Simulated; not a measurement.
Consider the formal exchange of groups at the Se–Ge bond: `[Cl][GeH2][SeH]` + `C#CCCS` → `C#CC[SeH]` + `S[CH2][GeH2][Cl]`.

Gas-phase electronic energies from the program, PBE0-D4/def2-TZVP geometries. CCSD(T)/CBS adds triple-zeta CCSD(T) − MP2 to the extrapolated MP2 energy (def2 sets, frozen cores). DFT in def2-TZVPP. HSE06 is defined as in plane-wave codes. For Ge, Se outer-core shells are correlated without core-valence functions, which leaves a few kJ/mol of doubt a bond. Scalar relativity is left out up to krypton. Each species was taken in one conformer, which may not be the lowest.

`[Cl][GeH2][SeH]`:

Z-matrix (Å, degrees):
```
Ge
Se 1 2.348
Cl 1 2.148 2 104.6
H 1 1.534 2 112.1 3 -116.2
H 1 1.534 2 112.2 3 116.2
H 2 1.471 1 91.7 3 179.5
```

`C#CCCS`:

Cartesian coordinates in Å:
```
C 1.903 0.084 1.261
C 0.912 -0.362 0.751
C -0.287 -0.871 0.109
C -0.811 0.059 -0.982
S -1.399 1.655 -0.371
H 2.782 0.467 1.723
H -1.066 -1.025 0.862
H -0.067 -1.850 -0.333
H -1.680 -0.397 -1.462
H -0.051 0.215 -1.749
H -0.237 2.026 0.191
```

`C#CC[SeH]`:

Cartesian coordinates in Å:
```
C 0.285 -1.664 -1.285
C 0.187 -0.624 -0.694
C 0.060 0.613 0.034
Se -0.658 0.231 1.833
H 0.375 -2.583 -1.815
H -0.627 1.291 -0.471
H 1.030 1.096 0.148
H -0.653 1.641 2.249
```

`S[CH2][GeH2][Cl]`:

```xyz
9

S     0.522   -1.618    1.199
C     0.429   -0.796   -0.405
Ge   -0.679    0.812   -0.362
Cl    0.224    2.125    1.100
H     0.888   -0.539    1.911
H     1.421   -0.565   -0.794
H    -0.040   -1.511   -1.085
H    -0.665    1.582   -1.693
H    -2.099    0.510    0.129
```

Q: Is it downhill or uphill in electronic energy at CCSD(T)/CBS, and by how much? (Best estimate.)

A: Computed: Uphill: ΔE = +18.7 kcal/mol.

Q: What do these levels give: LDA (SPW92), r2SCAN-D4, HSE06-D4, BHLYP-D4, CAM-B3LYP-D4, ωB97X-V, B2PLYP, PBE-QIDH, r2SCANh, HF/def2-TZVPP, MP2/CBS(def2), CCSD/CBS(def2)? (An estimate is asked.)

A: The calculation gave: LDA (SPW92) 19.5, r2SCAN-D4 19.7, HSE06-D4 20.0, BHLYP-D4 20.4, CAM-B3LYP-D4 19.5, ωB97X-V 19.6, B2PLYP 19.1, PBE-QIDH 20.0, r2SCANh 20.1, HF/def2-TZVPP 22.0, MP2/CBS(def2) 18.7, CCSD/CBS(def2) 19.1 kcal/mol.

Largest T1 diagnostic among the species: 0.011.

At CCSD(T), def2-SVP lies +2.7 kcal/mol from the extrapolated value and def2-TZVPP −0.4 kcal/mol. From r2SCAN to r2SCAN0 (25 % exact exchange), in def2-TZVPP and without D4, ΔE moves by +0.9 kcal/mol.

Wall times of runs on species here (6 to 11 atoms): BHLYP-D4/def2-TZVPP single point (4 runs), 2.8 to 3.8 s each; CAM-B3LYP-D4/def2-TZVPP single point (4 runs), 3.1 to 4.2 s each; B3LYP-D4/def2-TZVPP single point (4 runs), 4.4 to 5.5 s each; CCSD(T)/def2-SVP single point (4 runs), 3.7 to 6 s each; PBE0-D4/def2-TZVP relaxation (4 runs), 21 to 28 s each; PBE0-D4/def2-TZVP vibrational analysis (4 runs), 79 s to 2.8 min each. They ran on 2 to 4 threads of Arm Neoverse V1 or Intel Xeon Platinum 8259CL (where recorded). Some hosts were shared, so the times are rough. The program was a development build.
